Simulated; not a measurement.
Am VI, 90 electrons, occupied as [Rn] 5f4.

Method: scalar-relativistic Kohn-Sham, LDA (Slater exchange, Perdew-Wang correlation), spin-unpolarised, spherical densities, point nucleus; computed with a radial shooting solver on a logarithmic mesh with Libxc functionals.

Energy parts (eV):
part                       energy
total                  -826427.09
kinetic                 987425.83
electron-nucleus      -2101226.24
Hartree                 300525.89
exchange-correlation    -13152.58

Orbitals (lengths in bohr, moments of r in powers of bohr):
[
 {"orbital": "1s", "occ.": "2", "eigenvalue (eV)": "-125632.2", "<r^2>": "0.0002383"},
 {"orbital": "2s", "occ.": "2", "eigenvalue (eV)": "-23833.96", "<r^2>": "0.003547"},
 {"orbital": "2p", "occ.": "6", "eigenvalue (eV)": "-19567.79", "<r^2>": "0.003233"},
 {"orbital": "3s", "occ.": "2", "eigenvalue (eV)": "-6126.972", "<r^2>": "0.02274"},
 {"orbital": "3p", "occ.": "6", "eigenvalue (eV)": "-4953.049", "<r^2>": "0.02473"},
 {"orbital": "3d", "occ.": "10", "eigenvalue (eV)": "-3988.730", "<r^2>": "0.02064"},
 {"orbital": "4s", "occ.": "2", "eigenvalue (eV)": "-1636.419", "<r^2>": "0.1042"},
 {"orbital": "4p", "occ.": "6", "eigenvalue (eV)": "-1253.679", "<r^2>": "0.1229"},
 {"orbital": "4d", "occ.": "10", "eigenvalue (eV)": "-887.5389", "<r^2>": "0.1335"},
 {"orbital": "4f", "occ.": "14", "eigenvalue (eV)": "-505.6056", "<r^2>": "0.1299"},
 {"orbital": "5s", "occ.": "2", "eigenvalue (eV)": "-417.2277", "<r^2>": "0.4356"},
 {"orbital": "5p", "occ.": "6", "eigenvalue (eV)": "-296.2051", "<r^2>": "0.5559"},
 {"orbital": "5d", "occ.": "10", "eigenvalue (eV)": "-173.8077", "<r^2>": "0.7548"},
 {"orbital": "6s", "occ.": "2", "eigenvalue (eV)": "-108.1987", "<r^2>": "1.958"},
 {"orbital": "6p", "occ.": "6", "eigenvalue (eV)": "-76.5903", "<r^2>": "2.799"},
 {"orbital": "5f", "occ.": "4", "eigenvalue (eV)": "-61.3059", "<r^2>": "1.522"}
]

The highest occupied level is 5f at -61.306 eV. Summed over all electrons, <r^2> = 43.08 bohr^2, which gives a Langevin (diamagnetic) susceptibility term of -34.1 x 10^-6 cm^3/mol. The density falls to 0.001 e/bohr^3 at r = 3.19 bohr. For comparison, the ionisation energy in NIST's Atomic Spectra Database is 68 eV (theoretical). In exact Kohn-Sham theory the highest level is minus the ionisation energy, but local and semilocal functionals leave it too shallow, through self-interaction and a potential that decays too fast; potentials with the right tail come closer.

Beside tabulated values, note that spin-unpolarised runs miss the spin-polarisation part of the exchange energy of open shells, and scalar-relativistic runs lack spin-orbit coupling.

Run time: the run behind this needed 0.17 s on one thread (processor not recorded).
